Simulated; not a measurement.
A nudged elastic band was laid between two geometries of AlH5N2O + H2 (11 atoms, charge 0, multiplicity 1).

Method: RKS PBE0-D4/6-31G* in the program.

| Quantity | Value |
| --- | --- |
| movable images | 5 |
| climbing image | yes |
| spring | 5.0 eV/Å² |
| optimiser | quadratic models (default) |
| start path | through a guess of the saddle point |
| force threshold | 0.03 eV/Å |
| iteration limit | 60 |
| end points | relaxed |

Initial state:

```xyz
11
Properties=species:S:1:pos:R:3
Al -0.043 -0.274 -0.130
O 0.025 -0.207 1.586
H -0.771 -0.025 2.093
N 1.504 -0.211 -0.991
H 1.639 -0.382 -1.976
H 2.389 -0.049 -0.533
N -1.589 -0.388 -1.003
H -2.482 -0.613 -0.589
H -1.686 -0.273 -2.002
H 0.096 3.007 1.722
H 0.157 2.263 1.720
```

Final state:

```xyz
11
Properties=species:S:1:pos:R:3
Al 0.172 0.747 -0.196
O -0.162 0.136 1.719
H -1.047 -0.148 1.323
N 1.589 -0.046 -0.951
H 1.631 -1.007 -1.258
H 2.522 0.343 -0.915
N -1.499 -0.051 -0.439
H -1.568 -0.898 -0.993
H -2.261 0.555 -0.727
H 0.194 2.334 0.021
H -0.332 0.882 2.313
```

(1) Which bonds break or form, and what moves?

(2) Give the energies along the band, and the barrier.

(3) What is the geometry of the highest image?

The band took 36 iterations and about 8 core-minutes.

## Answers

(1) Bonds broken: H10–H11. Bonds formed: Al1–H10, O2–H11. AlH5N2O + H2 becomes AlH7N2O.

(2) It converged. The highest image is number 3 of 0 to 6, 1.08 eV above the first end and 0.86 eV above the last; the last end lies 0.22 eV above the first. The profile has 2 maxima (images 3, 5) with wells between them (image 4): this band takes more than one step, which may be the mechanism or a detour left from its start path. A vibrational analysis at the climbing image gives one clearly imaginary mode, 1225i cm⁻¹: a first-order saddle point. The orbitals stay closed-shell, which can raise the energy where a bond breaks towards radicals; this wasn't checked here.

```csv
image,path coordinate (Å),energy (eV),H10–H11 (Å),Al1–H10 (Å),O2–H11 (Å)
0,0.00,0.00,0.75,3.77,2.48
1,0.94,0.02,0.75,3.20,2.47
2,1.88,0.16,0.75,2.46,2.12
3,2.83,1.08,1.07,1.80,1.23
4,4.71,0.26,2.46,1.61,0.97
5,6.58,0.52,2.58,1.61,0.97
6,8.46,0.22,2.76,1.60,0.97
```

(3) 
```xyz
11
Properties=species:S:1:pos:R:3
Al 0.017 0.327 -0.073
O -0.066 0.085 1.791
H -0.927 -0.137 2.175
N 1.548 0.069 -0.937
H 1.743 -0.728 -1.527
H 2.387 0.610 -0.784
N -1.535 -0.164 -0.803
H -2.406 -0.334 -0.321
H -1.701 -0.113 -1.799
H 0.160 1.959 0.680
H 0.018 1.275 1.492
```

Run time: 7.9 min on 1 thread of Arm Neoverse V2, with other jobs on the host, peak memory 0.15 GiB.
